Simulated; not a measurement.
`C=C[SiH2]C=N` + `Cl[SiH2]I` → `C=C[SiH2][SiH2]Cl` + `N=CI`  (formal exchange of groups at the Si–C bond)

Computed with an electronic-structure code on PBE0-D4/def2-TZVP structures; ΔE is electronic, products minus reactants. CCSD(T)/CBS is the MP2 limit (def2-TZVPP, def2-QZVPP) plus CCSD(T) − MP2 in def2-TZVPP, frozen cores. DFT in def2-TZVPP. B3LYP here is the variant with VWN-RPA as its local correlation; programs differ in this. def2 core potentials past Kr. For I outer-core shells are correlated without core-valence functions, which leaves a few kJ/mol of doubt a bond. Each species was taken in one conformer, which may not be the lowest.

`C=C[SiH2]C=N`:

Z-matrix (Å, degrees):
```
Si
C 1 1.852
C 1 1.891 2 111.0
H 1 1.489 2 110.0 3 -121.0
H 1 1.491 2 112.2 3 119.0
C 2 1.330 1 122.7 3 127.4
H 2 1.088 1 118.6 3 -51.9
N 3 1.270 1 119.4 2 7.4
H 3 1.102 1 118.7 2 -173.7
H 6 1.087 2 121.8 1 -0.1
H 6 1.087 2 122.1 1 -179.8
H 8 1.023 3 111.6 1 179.0
```

`Cl[SiH2]I`:

Z-matrix (Å, degrees):
```
Si
Cl 1 2.044
I 1 2.427 2 110.8
H 1 1.477 2 108.4 3 -118.9
H 1 1.477 2 108.4 3 118.9
```

`C=C[SiH2][SiH2]Cl`:

```xyz
12

C     2.052    1.036    0.499
C     1.186    0.537   -0.379
Si    0.139   -0.961   -0.043
Si   -2.120   -0.343   -0.021
Cl   -2.529    0.604   -1.816
H     2.638    1.926    0.288
H     2.215    0.574    1.469
H     1.064    1.046   -1.334
H     0.313   -1.995   -1.100
H     0.511   -1.541    1.278
H    -2.427    0.620    1.067
H    -3.042   -1.503    0.092
```

`N=CI`:

Cartesian coordinates in Å:
```
N -0.522 -0.248 0.845
C 0.114 0.054 -0.181
I 2.187 0.412 -0.107
H -1.513 -0.389 0.641
H -0.265 0.171 -1.198
```

(1) Is it downhill or uphill in electronic energy at CCSD(T)/CBS, and by how much? (Best estimate.)

(2) What do these levels give: PBE-D4, B3LYP-D4, ωB97M-V, PBE0, HF/def2-TZVPP, MP2/def2-TZVPP, SCS-MP2/def2-TZVPP, CCSD/def2-TZVPP, CCSD(T)/def2-TZVPP, HF/def2-QZVPP, MP2/CBS(def2), CCSD/CBS(def2)? (Best estimate.)

Largest T1 diagnostic among the species: 0.012.

Answers

(1) The calculation gave: Uphill: ΔE = +1.13 eV.

(2) The calculation gave: PBE-D4 0.87, B3LYP-D4 1.00, ωB97M-V 1.15, PBE0 1.00, HF/def2-TZVPP 1.29, MP2/def2-TZVPP 1.14, SCS-MP2/def2-TZVPP 1.14, CCSD/def2-TZVPP 1.11, CCSD(T)/def2-TZVPP 1.07, HF/def2-QZVPP 1.29, MP2/CBS(def2) 1.20, CCSD/CBS(def2) 1.17 eV.

In def2-TZVPP, CCSD(T) changes the Hartree–Fock value by −0.22 eV (the triples alone add −0.04 eV) and MP2 changes it by −0.14 eV. From PBE to PBE0 (25 % exact exchange), in def2-TZVPP and without D4, ΔE moves by +0.12 eV.

Wall times of runs on species here (5 to 12 atoms): PBE-D4/def2-TZVPP single point (4 runs), 1.3 to 3 s each; B3LYP-D4/def2-TZVPP single point (4 runs), 1.8 to 7 s each; B97M-V/def2-TZVPP single point (3 runs), 3.5 to 13 s each; MP2/def2-QZVPP single point (4 runs), 6 to 29 s each; PBE0-D4/def2-TZVP relaxation (4 runs), 9.5 to 55 s each; CCSD(T)/def2-TZVPP single point (4 runs), 8.5 s to 3.5 min each. They ran on 2 to 4 threads of Arm Neoverse V1 or Arm Neoverse V2 (where recorded). Some hosts were shared, and the program was a development build.
